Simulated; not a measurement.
Starting geometry of a relaxation: SnH3(OH), start shape: square planar, trans H/H, H/O.

```xyz
6

Sn    -0.4747     0.0000    -0.1465
O      1.6079     0.0000    -0.1465
H      2.0179     0.0000     0.7326
H     -0.4747     1.7270    -0.1465
H     -2.2017     0.0000    -0.1465
H     -0.4747    -1.7270    -0.1465
```
Charge 0, spin multiplicity 1.

Q: Describe the outcome of relaxing it with PBE/def2-TZVP with def2 ECPs, restricted.

A: After 14 energy evaluations the energy has fallen by 254.0 kJ/mol and the intended bonds are there, in a shape that is tetrahedral. The end point (Cs): first-order saddle, 132i cm⁻¹. The lowest imaginary mode moves mainly H3. The symmetry of the start probably held the run here.
Followed downhill from there, the structure relaxes by a further 0.95 kJ/mol and now the bonds are those of the previous point, in a shape that is tetrahedral (now against before: another conformation, H–O–Sn–H torsions 60/61/180° against 0/120/121°). The end point (Cs): minimum.

Final distances Sn1–O2 1.998 Å, Sn1–H4 1.712 Å, Sn1–H5 1.724 Å, Sn1–H6 1.724 Å; angles at Sn1 102, 109, 109, 111, 113, 113°.

Bonds are judged by distance (1.2 times the sum of covalent radii, 1.32 for bridging hydrogen, 1.5 where pieces are held stiffly; atoms across a flat four-ring of two O, N, S or halogen bridges, and doubly bridged s-block atoms, are not joined).
